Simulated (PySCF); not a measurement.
**Computed properties of C₂H₆ClFSi₂, SMILES Cl[Si@@H]1[SiH2]C[C@@H]1F**

C₂H₆ClFSi₂, SMILES F[C@H]1C[SiH2][Si@H]1Cl. Geometry optimised at B3LYP-D3(BJ)/def2-SVP. The structure was generated by enumeration; whether it is a known compound was not checked. Other conformers were not sampled. All values are computed for the isolated molecule unless a solvent is named; none is compared with measurement here.

**Structure.** All 30 harmonic modes at B3LYP-D3(BJ)/def2-SVP (PySCF) are real, so it is a minimum. With heavy atoms numbered as in [F:1][C@H:2]1[CH2:3][SiH2:4][Si@H:5]1[Cl:6], the shortest bond between them is F1–C2 at 1.382 Å and the longest Si4–Si5 at 2.345 Å.

**Vibrations.** The strongest infrared lines (harmonic, unscaled, degenerate partners summed) lie at 774 cm⁻¹ (142 km/mol, H 85 %), 2230 cm⁻¹ (124 km/mol, H 96 %), 937 cm⁻¹ (105 km/mol, H 94 %). The softest mode is at 92 cm⁻¹ and the zero-point energy is 46.8 kcal/mol.

**Electronic structure.** M06-2X/def2-TZVP (PySCF) places the frontier levels at -8.65 and 0.04 eV, a gap of 8.69 eV, and gives a dipole moment of 2.75 D and a mean polarisability of 87.7 bohr³. PBE/def2-TZVP (PySCF) at the same geometry gives -6.41 and -1.70 eV, so its gap is 3.98 eV narrower. An orbital gap is neither the optical nor the fundamental gap.

**Excitations.** TDDFT-M06-2X/def2-SVPD (PySCF) has S1 at 5.51 eV (225 nm, f = 0.014, weak); the most intense of the 10 singlets computed lies at 6.60 eV (f = 0.23). T1 (TDA) is at 5.02 eV. TDDFT-PBE/def2-SVPD (PySCF) puts S1 at 4.95 eV. No vertical singlet excitation falls in the visible range (under 3.1 eV).

**NMR.** GIAO shifts at KT2/pcSseg-1 (PySCF) (non-relativistic, atoms alike by connectivity averaged): ¹³C from 26.6 to 94.5 ppm against TMS; ¹H from 2.7 to 6.5 ppm against TMS; ²⁹Si from -76.0 to 30.3 ppm against TMS; ¹⁹F at -207.6 ppm against CFCl3. Without spin–orbit terms, shifts of atoms bonded to Cl or Br come out too high.
